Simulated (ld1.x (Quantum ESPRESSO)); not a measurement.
# An odd input for ld1.x (Quantum ESPRESSO) 7.5 (Ac (Z = 89))

Command:

```bash
ld1.x < Ac.in > Ac.out
```

Input:

```
&input
   title='Ac', zed=89., rel=1, dft='BLYP', iswitch=3, isic=1,
   config='[Rn] 5f-2 6d1 7s2 7p0',
   nld=4, rlderiv=3.10, eminld=-8.0, emaxld=5.0, deld=0.04
 /
 &inputp
   pseudotype=2, tm=.false., lloc=-2, rcloc=2.80,
   nlcc=.false.,
   file_pseudopw='Ac.UPF', file_wfcaegen='ae.wfc', file_wfcncgen='nc.wfc', file_beta='beta', file_chi='chi'
 /
4
6S  1  0   2.00   0.00  2.80  2.80  0.0
6P  2  1   6.00   0.00  2.70  2.70  0.0
5D  3  2  10.00   0.00  1.30  1.30  0.0
5F  4  3  -2.00  -0.10  2.85  2.85  0.0
 &test
   configts(1)='5d10 6s2 6p6 6d1 7s2 7p0'
 /
```

This is an input that runs to its end, with one change: self-interaction correction asked for in a generation. The unchanged file is no sound one. The potential misses its own reference levels by up to 1.5 eV, so it is not fit for use.

Question: How does the run end?

Answer: The program refuses the input: "ld1_readin: SIC available with all-electron only".

```
Program LD1 v.7.5

 %%%%%%%%%%%%%%%%%%%%%%%%%%%%%%%%%%%%%%%%%%%%%%%%%%%%%%%%%%%%%%%%%%%%%%%%%%%%%%
     Error in routine ld1_readin (1):
     SIC available with all-electron only
 %%%%%%%%%%%%%%%%%%%%%%%%%%%%%%%%%%%%%%%%%%%%%%%%%%%%%%%%%%%%%%%%%%%%%%%%%%%%%%

     stopping ...
```
